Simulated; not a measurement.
All-electron atom: the curium ion Cm24+ in [Xe] 4f14 5d4. All-electron calculation, Dirac Kohn-Sham, PBE, spin-unpolarised, spherical densities, finite nucleus; open shells fill j = l - 1/2 first; Fermi nuclear charge, rms radius 5.8153 fm. Program: a radial shooting solver on a logarithmic mesh with Libxc functionals.

X-ray form factor f0, the Fourier transform of the density (f0(0) = 72):

sin(theta)/lambda (1/angstrom)  f0 (electrons)
0.05                                    71.815
0.1                                     71.265
0.15                                    70.367
0.2                                     69.147
0.25                                    67.642
0.3                                     65.892
0.4                                     61.845
0.5                                     57.379
0.6                                     52.833
0.8                                     44.428
1                                       37.572
1.25                                    31.000
1.5                                     25.948
2                                       18.935

Cost: the run behind this needed 0.14 s on one thread (processor not recorded).
